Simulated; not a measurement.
The numbers below are computed, except where a source is named.
The dysprosium ion Dy2+, configuration [Xe] 4f10.

Level of theory: scalar-relativistic Kohn-Sham, PBEsol, spin-polarised, spherical densities, point nucleus; open shells are filled with parallel spins first (spin-orbit coupling, left out, can overturn this in heavy ions) (a radial shooting solver on a logarithmic mesh with Libxc functionals).

Energy parts (hartree):
total: -12152.6941
kinetic: 13111.4596
electron-nucleus: -29713.5372
Hartree: 4708.1949
exchange-correlation: -258.8114

Orbitals (lengths in bohr, moments of r in powers of bohr; r(90%) holds 90 % of the orbital's charge):
| orbital | occ. | eigenvalue (hartree) | <1/r> | r(90%) | <r> | <r^4> |
|---|---|---|---|---|---|---|
| 1s up | 1 | -1971.777 | 74.56 | 0.0382 | 0.02112 | 9.920e-07 |
| 1s down | 1 | -1971.777 | 74.56 | 0.0382 | 0.02112 | 9.920e-07 |
| 2s up | 1 | -328.7757 | 17.32 | 0.139 | 0.08979 | 0.0001560 |
| 2s down | 1 | -328.7740 | 17.32 | 0.139 | 0.08979 | 0.0001560 |
| 2p up | 3 | -291.7957 | 16.09 | 0.129 | 0.07947 | 0.0001175 |
| 2p down | 3 | -291.7945 | 16.09 | 0.129 | 0.07946 | 0.0001175 |
| 3s up | 1 | -73.58766 | 6.372 | 0.344 | 0.2347 | 0.005970 |
| 3s down | 1 | -73.52954 | 6.376 | 0.344 | 0.2346 | 0.005959 |
| 3p up | 3 | -62.23757 | 5.973 | 0.349 | 0.2335 | 0.006281 |
| 3p down | 3 | -62.17969 | 5.976 | 0.349 | 0.2334 | 0.006266 |
| 3d up | 5 | -47.63521 | 5.666 | 0.330 | 0.2122 | 0.004968 |
| 3d down | 5 | -47.59070 | 5.669 | 0.330 | 0.2121 | 0.004950 |
| 4s up | 1 | -15.00283 | 2.689 | 0.762 | 0.5301 | 0.1465 |
| 4s down | 1 | -14.87669 | 2.688 | 0.762 | 0.5301 | 0.1466 |
| 4p up | 3 | -11.26650 | 2.465 | 0.818 | 0.5618 | 0.1933 |
| 4p down | 3 | -11.14178 | 2.464 | 0.818 | 0.5620 | 0.1937 |
| 4d up | 5 | -6.18105 | 2.173 | 0.917 | 0.6099 | 0.3051 |
| 4d down | 5 | -6.05812 | 2.171 | 0.919 | 0.6106 | 0.3075 |
| 4f up | 7 | -0.67347 | 1.571 | 1.49 | 0.8527 | 2.969 |
| 4f down | 3 | -0.56679 | 1.536 | 1.58 | 0.8900 | 4.099 |
| 5s up | 1 | -2.34549 | 1.024 | 1.87 | 1.295 | 5.304 |
| 5s down | 1 | -2.28245 | 1.012 | 1.89 | 1.307 | 5.524 |
| 5p up | 3 | -1.46877 | 0.8550 | 2.24 | 1.525 | 10.88 |
| 5p down | 3 | -1.42303 | 0.8420 | 2.27 | 1.545 | 11.52 |

The highest occupied level is 4f down at -15.423 eV. Summed over all electrons, <r^2> = 38.22 bohr^2, which gives a Langevin (diamagnetic) susceptibility term of -30.3 x 10^-6 cm^3/mol.

Run on one thread of a shared host, so times are rough (Arm Neoverse N1): 0.39 s of CPU time, 0.39 s wall, 16 iterations on 2541 mesh points.
